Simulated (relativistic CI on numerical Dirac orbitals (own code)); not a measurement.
Radial Dirac CI calculation of Lr²⁺.

Command:

```sh
python run_levels.py task.json out
```

Input:

```
atom Lr  Z=103  charge=2  electrons=101
nucleus A=266  rms_radius_fm=5.9465
hamiltonian dirac-coulomb  breit=on  qed=on  c_scale=1
orbitals kli  potential=per-configuration
slater_scale 1
correlation none
mixing on
grid step=0.0125 r_max=107.9
scf mixing=0.4 start=green max_iterations=150 tolerance=2e-08 node_fill=0.05
configurations
  [Rn] 5f14 7s
  [Rn] 5f14 6d
  [Rn] 5f14 7p
  [Rn] 5f14 7d
  [Rn] 5f14 7f
end
```

Output:

```
SCF 1: [Rn] 5f14 7s
 iter      energy (Ha)   residual   last orbital (Ha)
    1    -37640.856088   3.26e+00     -1.41149
    2    -37701.097521   1.24e+00     -0.91551
    3    -37705.291954   4.82e-01     -0.80377
    4    -37706.078977   2.52e-01     -0.78186
    5    -37706.210949   6.98e-02     -0.76651
    6    -37706.205952   2.91e-02     -0.75818
    7    -37706.213572   4.87e-03     -0.76015
    8    -37706.215822   4.37e-03     -0.76078
    9    -37706.214908   8.32e-05     -0.76035
   10    -37706.214893   4.98e-06     -0.76034
   11    -37706.214891   4.31e-07     -0.76033
   12    -37706.214891   1.46e-06     -0.76033
   13    -37706.214891   6.55e-09     -0.76033
SCF 2: [Rn] 5f14 6d
 iter      energy (Ha)   residual   last orbital (Ha)
    1    -37639.570310   3.27e+00     -1.88836
    2    -37701.018224   1.23e+00     -0.89616
    3    -37705.181719   4.86e-01     -0.72020
    4    -37705.976350   2.54e-01     -0.69964
    5    -37706.115024   7.43e-02     -0.67365
    6    -37706.112240   2.92e-02     -0.65930
    7    -37706.120107   3.33e-03     -0.66328
    8    -37706.121876   4.54e-03     -0.66441
    9    -37706.121016   2.25e-04     -0.66366
   10    -37706.120978   3.03e-05     -0.66362
   11    -37706.120972   7.14e-07     -0.66361
   12    -37706.120972   1.45e-06     -0.66361
   13    -37706.120972   2.35e-09     -0.66361
SCF 3: [Rn] 5f14 7p
 iter      energy (Ha)   residual   last orbital (Ha)
    1    -37640.974901   3.25e+00     -0.84306
    2    -37700.852351   1.24e+00     -0.59356
      ... 25 steps not shown
SCF 5: [Rn] 5f14 7f
 iter      energy (Ha)   residual   last orbital (Ha)
    1    -37641.133615   3.24e+00     -0.24137
    2    -37700.482646   1.24e+00     -0.18660
    3    -37704.731458   4.85e-01     -0.18042
    4    -37705.508704   2.38e-01     -0.18006
    5    -37705.633139   6.08e-02     -0.17910
    6    -37705.629874   2.64e-02     -0.17857
    7    -37705.637350   7.21e-04     -0.17872
    8    -37705.637368   3.33e-04     -0.17870
    9    -37705.637390   9.18e-05     -0.17868
   10    -37705.637387   7.36e-05     -0.17868
   11    -37705.637374   5.24e-06     -0.17868
   12    -37705.637373   4.02e-07     -0.17868
   13    -37705.637373   1.76e-08     -0.17868
orbital energies (Ha): 5d3/2 -6.8363  5d5/2 -6.2115  5f5/2 -1.1780  5f7/2 -1.0819  6s -3.2749  6p1/2 -2.3179  6p3/2 -1.6304  7s -0.7603
configuration averages (Ha): Dirac-Coulomb, Breit, QED
  7s                          -37706.214891   57.319971   41.201946
  6d                          -37706.120972   57.319237   41.200702
  7p                          -37705.995695   57.319799   41.200988
  7d                          -37705.782119   57.319169   41.200857
  7f                          -37705.637373   57.319098   41.200881
levels: no., configuration, term, J, E (cm-1), weight
   1 7s                     2S   1/2              0.0  1.00
   2 6d                     2D   3/2          17683.6  1.00
   3 6d                     2D   5/2          21824.7  1.00
   4 7p                     2P*  1/2          38510.0  1.00
   5 7p                     2P*  3/2          52534.7  1.00
   6 7d                     2D   3/2          93655.4  1.00
   7 7d                     2D   5/2          95192.3  1.00
   8 7f                     2F*  5/2         126312.0  1.00
   9 7f                     2F*  7/2         126334.8  1.00
lowest total energy -37607.692974 Ha
end: converged
```

With so few configurations and no correlation, terms lie too far apart (by 10 to 50 % or more near neutrality), their order can be wrong, and levels of other configurations are missing.
